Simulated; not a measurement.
Two structures of C2H7AlCl2O, singlet, reached by relaxing down either side of one saddle point (PBE0-D4/def2-TZVP). Energies are electronic, without zero-point energy. Program: an electronic-structure code. Basis: def2-TZVPP and def2-QZVPP. Cores are frozen in the correlated methods. Extrapolation: Hartree–Fock as exp(−7.88 √X), correlation as X^−2.97. First:

```xyz
13
angstrom
Al -0.8340 -0.4217 0.3471
C 0.0241 -1.6576 1.5731
Cl -1.6005 -1.2264 -1.4780
Cl -1.9898 1.1944 1.1027
H 1.3870 -0.0115 -0.6639
O 0.6806 0.5759 -0.3728
C 0.4845 1.6322 -1.3375
H -0.7217 -2.3114 2.0346
H 0.7446 -2.3117 1.0716
H 0.5423 -1.1355 2.3823
H 0.1352 1.2144 -2.2816
H 1.4217 2.1727 -1.4620
H -0.2742 2.2861 -0.9154
```

Second:

```
13
angstrom
Al -1.3179 0.3073 0.1404
C 0.5902 -1.4688 1.3836
Cl -2.1758 -1.0856 -1.1590
Cl -2.1890 0.6645 1.9922
H 0.8383 -0.4470 1.0788
O -0.1506 1.3622 -0.4217
C 0.5611 1.4969 -1.6207
H -0.3205 -1.8505 0.9099
H 1.4111 -2.1148 1.0743
H 0.4616 -1.4948 2.4634
H 0.1681 0.8516 -2.4142
H 1.6150 1.2447 -1.4637
H 0.5080 2.5342 -1.9632
```

(1) Which bonds change from the first to the second?

(2) Give the saddle point's structure and its height above each. (An estimate is asked for; the value comes from the calculation.)

The T1 diagnostic stays at or below 0.010.

Answers

(1) CH₃AlCl₂ ([CH3][Al]([Cl])[Cl]) + CH₄O ([CH3][OH]) → CH₃AlCl₂O ([CH3][O][Al]([Cl])[Cl]) + CH₄; bonds formed: C2–H5; dative contacts that become bonds: Al1–O6; bonds broken: Al1–C2, H5–O6.

(2) By the calculation: 1.110 eV above the first and 1.322 eV above the second (CCSD(T) at an estimated basis limit (MP2 extrapolated from triple and quadruple zeta, plus CCSD(T) − MP2 in triple zeta)).
Al1  (-1.153, -0.045, 0.433)
C2  (0.339, -1.307, 1.185)
Cl3  (-2.188, -0.896, -1.191)
Cl4  (-2.289, 0.792, 1.980)
H5  (0.628, -0.142, 0.374)
O6  (0.275, 0.908, -0.139)
C7  (0.669, 1.323, -1.437)
H8  (-0.380, -2.137, 1.138)
H9  (1.242, -1.736, 0.738)
H10  (0.541, -1.089, 2.233)
H11  (0.513, 0.530, -2.173)
H12  (1.724, 1.604, -1.415)
H13  (0.078, 2.194, -1.725)
(Å)

The step is the kind of ligand exchange by which a precursor binds to a hydroxyl group, or is hydrolysed, in atomic layer deposition of oxides.

Labels in which every atom is bracketed show which atoms are joined, not bond orders.

For scale, one of the runs: CCSD(T)/def2-TZVPP, 317 basis functions, launched by `dft run in.yaml --threads 4 --pin off --events-out ev --progress --plain --max-ram 46080MiB --backend cuda --devices 0, --max-vram 37GiB`. Hardware: 4 CPU threads of an AMD EPYC 7R13 and a share of one NVIDIA H100, shared host. Wall time 7 s; peak host memory 0.86 GiB.
